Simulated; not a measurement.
The radium ion Ra43+, configuration [Kr] 4d9.

Calculated with a radial shooting solver on a logarithmic mesh with Libxc functionals: non-relativistic Kohn-Sham, LB94 model potential, spin-polarised, spherical densities, point nucleus; open shells are filled with parallel spins first (spin-orbit coupling, left out, can overturn this in heavy ions); relativity is left out, which matters for an element this heavy.

Energy parts (hartree):
part                   energy
kinetic            21953.9260
electron-nucleus  -48707.1289
Hartree             5144.5565
(The LB94 potential has no energy functional, so no total or exchange-correlation energy is given.)

Orbitals (lengths in bohr, moments of r in powers of bohr; <r^-3> diverges for s and p1/2; r(max) is where P^2 peaks):
orbital  occ.  eigenvalue (hartree)      <r>  <r^-3>   r(max)
1s up       1             -3443.537  0.01718       -  0.01141
1s down     1             -3443.539  0.01718       -  0.01141
2s up       1             -650.1876  0.07200       -  0.06180
2s down     1             -650.1639  0.07200       -  0.06180
2p up       3             -630.6172  0.06074   24570  0.04784
2p down     3             -630.6047  0.06073   24580  0.04784
3s up       1             -213.0118   0.1781       -   0.1669
3s down     1             -213.0109   0.1781       -   0.1669
3p up       3             -203.6988   0.1690    5621   0.1565
3p down     3             -203.6900   0.1690    5618   0.1565
3d up       5             -186.3440   0.1467    1012   0.1222
3d down     5             -186.3156   0.1468    1012   0.1222
4s up       1             -95.77431   0.3582       -   0.3508
4s down     1             -95.69718   0.3582       -   0.3508
4p up       3             -91.52416   0.3544    1727   0.3459
4p down     3             -91.44820   0.3544    1728   0.3459
4d up       5             -83.84474   0.3425   300.1   0.3291
4d down     4             -83.77631   0.3424   300.6   0.3290
5s up       0             -54.79736   0.6129       -   0.6300
5s down     0             -54.76093   0.6131       -   0.6302
5p up       0             -52.75118   0.6157   732.8   0.6332
5p down     0             -52.71601   0.6159   732.5   0.6334

The highest occupied level is 4d down at -2279.7 eV. Spin moment in Bohr magnetons: 1. The electron density at the nucleus is 4.913e+05 e/bohr^3. For comparison, the ionisation energy in NIST's Atomic Spectra Database is 2271 eV (theoretical). In exact Kohn-Sham theory the highest level is minus the ionisation energy, but local and semilocal functionals leave it too shallow, through self-interaction and a potential that decays too fast; potentials with the right tail come closer. Summed over all electrons, <r^2> = 2.903 bohr^2, which gives a Langevin (diamagnetic) susceptibility term of -2.3 x 10^-6 cm^3/mol. The density falls to 0.001 e/bohr^3 at r = 0.97 bohr. The spin density at the nucleus is -0.281 e/bohr^3 (1s 0.232, 2s -2.312, 3s 2.118, 4s -0.320).

Cost: the calculation behind this needed 0.25 s of wall time on one thread (processor not recorded).
